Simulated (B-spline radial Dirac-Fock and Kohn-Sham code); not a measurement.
Model: Dirac-Fock energy differences between relaxed states, corrected for Breit and QED terms. Program: a radial atomic solver. Correlation energy is missing from these numbers.

Question: Identify the element and charge state from the binding energies below (tabulated ground configuration; the least bound level is included).

| level | binding energy (eV) |
| --- | --- |
| L2 | 17714.3 |
| L3 | 15660.1 |
| M1 | 6534.4 |
| M2 | 6257.4 |
| M3 | 5772.1 |
| M4 | 5336.8 |
| M5 | 5233.4 |

Answer: Tl⁵³⁺: Z = 81 with 28 electrons, [Ar] 3d10.

Question: Identify the element and charge state from the binding energies below (tabulated ground configuration; the least bound level is included).

| level | binding energy (eV) |
| --- | --- |
| 2s | 29960.8 |
| 2p3/2 | 23550.6 |
| 3s | 10062.5 |
| 3p1/2 | 9650.8 |
| 3p3/2 | 8318.1 |
| 3d5/2 | 7440.7 |
| 4d | 3649.1 |

Answer: Es⁵⁷⁺: Z = 99 with 42 electrons, [Kr] 4d6.

Values without a named source are computed, but for edge energies of neutral atoms, which are taken from tables.
